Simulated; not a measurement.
All-electron atom: Mg in [Ne] 3s2. All-electron calculation, non-relativistic Kohn-Sham, exchange-only LDA, spin-polarised, spherical densities, point nucleus. Program: a radial shooting solver on a logarithmic mesh with Libxc functionals.

Normalised radial functions P(r) = r R(r), r in bohr:

r             1s       2s       3s
0.006943  0.5107   0.1290   0.0287
0.007828  0.5697   0.1438   0.0320
0.008897  0.6392   0.1614   0.0359
0.01003   0.7110   0.1794   0.0399
0.0114    0.7950   0.2005   0.0446
0.01296   0.8868   0.2236   0.0497
0.01461   0.9804   0.2470   0.0549
0.01661   1.0880   0.2738   0.0608
0.01887   1.2035   0.3025   0.0672
0.02128   1.3185   0.3309   0.0735
0.02418   1.4475   0.3624   0.0805
0.02749   1.5817   0.3949   0.0877
0.03099   1.7106   0.4256   0.0945
0.03522   1.8488   0.4576   0.1016
0.03971   1.9763   0.4862   0.1079
0.04514   2.1065   0.5137   0.1139
0.0513    2.2259   0.5364   0.1189
0.05784   2.3234   0.5515   0.1221
0.06574   2.4063   0.5588   0.1235
0.07472   2.4616   0.5544   0.1223
0.08424   2.4829   0.5372   0.1182
0.09575   2.4680   0.5020   0.1100
0.1088    2.4101   0.4468   0.0972
0.1227    2.3147   0.3747   0.0806
0.1395    2.1693   0.2747   0.0577
0.1572    1.9951   0.1587   0.0312
0.1787    1.7752   0.0124  -0.0021
0.2031    1.5298  -0.1543  -0.0398
0.229     1.2880  -0.3247  -0.0780
0.2603    1.0309  -0.5142  -0.1198
0.2958    0.7885  -0.7023  -0.1602
0.3335    0.5855  -0.8674  -0.1939
0.3791    0.4031  -1.0199  -0.2223
0.4274    0.2679  -1.1310  -0.2386
0.4858    0.1616  -1.2063  -0.2419
0.5521    0.0898  -1.2310  -0.2281
0.6225    0.0477  -1.2069  -0.1982
0.7075    0.0220  -1.1340  -0.1479
0.8041    0.0090  -1.0201  -0.0798
0.9066    0.0035  -0.8865  -0.0021
1.03      0.0011  -0.7287   0.0918
1.171     0.0003  -0.5690   0.1919
1.32      0.0001  -0.4291   0.2860
1.501     0.0000  -0.2994   0.3805
1.692     0.0000  -0.2013   0.4583
1.923     0.0000  -0.1228   0.5243
2.186     0.0000  -0.0691   0.5683
2.464     0.0000  -0.0371   0.5866
2.801     0.0000  -0.0174   0.5801
3.183     0.0000  -0.0072   0.5481
3.589     0.0000  -0.0028   0.4981
4.079     0.0000  -0.0009   0.4291
4.636     0.0000  -0.0002   0.3510
5.228     0.0000  -0.0001   0.2765
5.941     0.0000  0.0000   0.2023
6.699     0.0000  0.0000   0.1422
7.614     0.0000  0.0000   0.0912
8.653     0.0000  0.0000   0.0541
9.757     0.0000  0.0000   0.0307
11.09     0.0000  0.0000   0.0153

1s: eigenvalue -1248.9 eV, 0 radial nodes, <r> = 0.131 bohr, 90 % of the charge inside 0.235 bohr. 2s: eigenvalue -77.432 eV, 1 radial node at r = 0.181 bohr, <r> = 0.704 bohr, 90 % of the charge inside 1.12 bohr. 3s: eigenvalue -3.868 eV, 2 radial nodes at r = 0.177, 0.909 bohr, <r> = 3.22 bohr, 90 % of the charge inside 5.03 bohr.

The run behind this took 0.1 s of wall time on one thread (processor not recorded).
